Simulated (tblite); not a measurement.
Parent: `[F:1][Si@@H:2]1[CH2:3][CH2:4][C:5](=[S:6])[CH2:7]1` with F1–Si2–C3–C4 -103°, Si2–C3–C4–C5 -30°, C3–C4–C5–S6 -134°, C4–C5–C7–Si2 -33°, C4H7FSSi.

Structures optimised with GFN2-xTB, isolated species. One conformer each, not checked by frequencies here.

```
coordinate of the parent    value
                  F1–Si2  1.618 Å
                  Si2–C3  1.903 Å
                   C3–C4  1.540 Å
                   C4–C5  1.497 Å
                   C5=S6  1.621 Å
                   C5–C7  1.489 Å
                  Si2–C7  1.906 Å
               F1–Si2–C3   111.0°
               F1–Si2–C7   109.8°
               C3–Si2–C7    93.8°
               Si2–C3–C4   105.4°
                C3–C4–C5   108.9°
                C4–C5–S6   123.5°
                C4–C5–C7   112.9°
                S6–C5–C7   123.6°
               Si2–C7–C5   104.4°
```

Task: How does the shared frame change in `[F:1][CH2:2][C@@H:3]1[CH2:4][Si@@H:5]([F:6])[CH2:7][C:8]1=[S:9]` with F1–C2–C3–C4 53°, C2–C3–C4–Si5 -84°, C3–C4–Si5–F6 -132°, C4–Si5–C7–C8 -1°, Si5–C7–C8–S9 -156°, C5H8F2SSi? Atoms pair as F1 = F6, Si2 = Si5, C3 = C4, C4 = C3, C5 = C8, S6 = S9, C7 = C7 (parent first).

Result: 
```
   parent   relative  value in the relative  change
   F1–Si2     F6–Si5                1.618 Å   0.000
   Si2–C3     Si5–C4                1.902 Å  -0.001
    C3–C4      C4–C3                1.534 Å  -0.006
    C4–C5      C3–C8                1.507 Å  +0.010
    C5=S6      C8=S9                1.622 Å  +0.001
    C5–C7      C8–C7                1.488 Å  -0.001
   Si2–C7     Si5–C7                1.904 Å  -0.002
F1–Si2–C3  F6–Si5–C4                 109.5°    -1.5
F1–Si2–C7  F6–Si5–C7                 110.1°    +0.3
C3–Si2–C7  C4–Si5–C7                  93.6°    -0.2
Si2–C3–C4  Si5–C4–C3                 104.7°    -0.7
 C3–C4–C5   C4–C3–C8                 108.4°    -0.5
 C4–C5–S6   C3–C8–S9                 121.9°    -1.6
 C4–C5–C7   C3–C8–C7                 114.1°    +1.2
 S6–C5–C7   S9–C8–C7                 124.0°    +0.4
Si2–C7–C5  Si5–C7–C8                 105.5°    +1.1
```

Of the parent's bonds, C4–C5 changes most (+0.010 Å). Bonds of the relative outside the shared frame: F1–C2 1.375, C2–C3 1.532 Å. Point group C1 → C1.

These are computed values.

Run times: of two timed runs behind this (GFN2-xTB geometry optimisation; inputs of 14 to 17 atoms), the shorter needed 0.84 s of wall time and the longer 0.86 s, on one thread of Arm Neoverse N1. The hosts were shared with other jobs, which can slow a run.
